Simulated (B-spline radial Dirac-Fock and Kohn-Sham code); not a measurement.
# X-ray scattering factor of Sb¹⁶⁺

System: the Sb¹⁶⁺ ion, 1s2 2s2 2p6 3s2 3p6 3d10 4s2 4p5.

Model: configuration-average Dirac-Fock orbitals. Program: a radial B-spline solver. f₀ is the Fourier transform of the spherical electron density, S the Waller-Hartree incoherent function, and s = sin θ/λ.

```
s (Å⁻¹)      f₀       S
      0  35.000   0.000
   0.04  34.923   0.080
   0.05  34.879   0.124
   0.06  34.827   0.178
   0.07  34.765   0.241
   0.09  34.613   0.396
   0.11  34.425   0.585
   0.13  34.202   0.807
   0.16  33.806   1.195
   0.19  33.341   1.642
   0.23  32.625   2.311
   0.29  31.383   3.421
   0.35  29.995   4.598
   0.43  28.024   6.178
   0.52  25.790   7.885
   0.63  23.224   9.814
   0.77  20.389  12.000
   0.94  17.594  14.267
   1.15  14.821  16.609
    1.4  12.081  18.990
   1.71   9.367  21.518
   2.09   7.146  24.038
   2.55   5.724  26.351
```

f₀ starts at the number of electrons, 35, and has fallen to half at s ≈ 0.95 Å⁻¹. The sum of ⟨r²⟩ over the electrons is 6.567 bohr².

Values without a named source are computed, but for edge energies of neutral atoms, which are taken from tables.
